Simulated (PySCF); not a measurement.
## Computed structure and properties of Ce(OCH3)3

System: Ce(OCH3)3 (singlet in the valence; each metal's 4f electrons, 1 of them, lie in its core potential, out of spins and levels); start: displaced along the imaginary mode (C3). Method: PySCF 2.14.0, RKS PBE, Ce lcecp-1-SVP with ECP47, O def2-SVP, C def2-SVP, H def2-SVP; non-relativistic Hamiltonian with scalar-relativistic core potentials where named; density fitting; no spin-orbit coupling.

Input of the relaxation:

```python
mol = gto.M(atom='''
Ce    -0.00000    -0.00000     0.00482
O      2.17555     0.00394    -0.00249
C      3.56696    -0.00177    -0.01216
H      3.98585     0.72400    -0.78940
H      3.99322     0.31216     1.00061
H      3.99004    -1.03692    -0.25000
O     -1.09119     1.88211    -0.00249
C     -1.78195     3.08997    -0.01216
H     -2.61992     3.08985    -0.78940
H     -2.26695     3.30215     1.00061
H     -1.09702     3.97394    -0.25000
O     -1.08436    -1.88605    -0.00249
C     -1.78502    -3.08819    -0.01216
H     -1.36593    -3.81385    -0.78940
H     -1.72627    -3.61431     1.00061
H     -2.89302    -2.93702    -0.25000''',
    basis={'Ce': 'lcecp-1-SVP', 'O': 'def2-SVP', 'C': 'def2-SVP', 'H': 'def2-SVP'},
    ecp={'Ce': 'lcecp-1-SVP'},
    charge=0, spin=0)
mf = dft.RKS(mol, xc='PBE')
mf.grids.atom_grid = (50, 194)  # f atoms: unpruned, at least (60, 302)
mf = mf.density_fit()  # fitting sets: Ce AutoAux, O def2-universal-JKFIT, C def2-universal-JKFIT, H def2-universal-JKFIT
mf.conv_tol = 1e-08; mf.max_cycle = 55
mf.kernel(dm0)  # dm0: converged density of the start geometry
# quasi-Newton relaxation in Cartesian coordinates to a largest gradient under 0.00045 Eh/bohr, steps kept in the point group
```

Run from Python with OMP_NUM_THREADS=4; the lines above give its settings. Where DIIS fails, smearing, a level shift and second-order steps follow.
It took 4.3 min on 4 threads of Intel(R) Xeon(R) Platinum 8375C CPU @ 2.90GHz (Ice Lake), with other jobs on the host, from the converged density of the start.

Course of the relaxation:

```csv
step,energy above end (eV),largest force component within the symmetry (eV/Å)
0,0.1407,0.672
1,0.0566,0.122
2,0.0556,0.029
3,0.0555,0.008
4,0.0551,0.055
5,0.0541,0.171
6,0.0533,0.270
7,0.0516,0.254
18,0.0018,0.033
19,0.0014,0.079
20,0.0009,0.073
21,0.0004,0.033
22,-0.0001,0.011
23,0.0000,0.012
```
(The steps between are left out.)

Relaxed geometry (C3):

```xyz
16

Ce    0.0000    0.0000    1.1655
O     2.0670    0.0185    0.5340
C     3.3043    0.0059   -0.1018
H     3.3652    0.7614   -0.9226
H     4.1372    0.2375    0.6069
H     3.5371   -0.9882   -0.5568
O    -1.0495    1.7808    0.5340
C    -1.6573    2.8587   -0.1018
H    -2.3420    2.5337   -0.9226
H    -2.2743    3.4642    0.6069
H    -0.9127    3.5573   -0.5568
O    -1.0175   -1.7993    0.5340
C    -1.6470   -2.8646   -0.1018
H    -1.0232   -3.2950   -0.9226
H    -1.8629   -3.7017    0.6069
H    -2.6243   -2.5691   -0.5568
```

```
       contact      Å
 Ce1–O2 (OCH3)  2.161
 Ce1–O7 (OCH3)  2.161
Ce1–O12 (OCH3)  2.161
```

On the finer grid (75, 302):

```json
{"HOMO": "-5.25 eV", "LUMO": "-1.99 eV", "Dipole about the centre of mass": "2.69 D", "Set of Mulliken populations of Ce1 outside the core potential": "s 2.11, p 6.24, d 1.48, f 0.09", "D3(BJ) dispersion energy (not in the energies)": "-0.262 eV"}
```

```tsv
atom	Mulliken (e)	Löwdin (e)	spin (e)
Ce1	1.07	0.75	0.00
O2	-0.53	-0.33	0.00
C3	0.14	0.04	0.00
H4	0.01	0.01	0.00
H5	0.01	0.01	0.00
H6	0.01	0.01	0.00
O7	-0.53	-0.33	0.00
C8	0.14	0.04	0.00
H9	0.01	0.01	0.00
H10	0.01	0.01	0.00
H11	0.01	0.01	0.00
O12	-0.53	-0.33	0.00
C13	0.14	0.04	0.00
H14	0.01	0.01	0.00
H15	0.01	0.01	0.00
H16	0.01	0.01	0.00
```

The 4f levels lie in the core potential and are missing. Their spin isn't counted.

No frequency check is given for this geometry.

Taking off one OCH3 (charge -1, singlet; the rest: singlet) in vacuum, both parts rigid, costs 9.33 eV; the small basis without counterpoise inflates it. Most of it is the attraction of opposite charges; other ways to part are cheaper, and one spin state was tried for the rest.

Rigid scan of OCH3 along the line from its metal:

distance to O2 (Å), energy (eV) and a bar:
```
     1.86      1.142 #############
     1.96      0.437 #####
     2.06      0.095 #
     2.16      0.000 
     2.26      0.070 #
     2.36      0.247 ###
     2.56      0.769 #########
     2.86      1.657 ##################
     3.26      2.689 ##############################
```

One start shape was tried, so this needn't be the lowest isomer.

An lcecp potential fixes the number of 4f electrons, so in runs with it no electron can move into or out of that shell.
